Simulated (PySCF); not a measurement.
Heteroatom series: benzo-fused heterole. All species are isolated molecules in the gas phase. Strings in code marks are SMILES.

These are PBE0-D3(BJ)/def2-TZVP // PBE0-D3(BJ)/def2-SVP run with PySCF values and carry that method's errors. All candidates: neutral, multiplicity 1. Delta-SCF ions had no search for a lower state. Excitations are Tamm–Dancoff values on a coarser integration grid. The basis has no diffuse functions, so Rydberg states are missing or too high.

| Item | Result |
|---|---|
| hole reorganisation energy (four-point) | 0.371 eV |
| vertical ionisation energy (Delta-SCF) | 8.08 eV |
| T1 excitation (TDA) | 2.49 eV |

**Question.** Name which member has these values.
(A) `CC1(C)C=Cc2ccccc21`
(B) `C1=Cc2ccccc2[SiH2]1`
(C) `CB1C=Cc2ccccc21`
(D) `[CH]1=Cc2cccc[c]2[GaH]1`

**Answer.** D, `[CH]1=Cc2cccc[c]2[GaH]1`. The others give `CC1(C)C=Cc2ccccc21`: 0.322 eV, 7.87 eV, 3.18 eV; `C1=Cc2ccccc2[SiH2]1`: 0.370 eV, 8.25 eV, 2.95 eV; `CB1C=Cc2ccccc21`: 0.332 eV, 8.04 eV, 2.07 eV
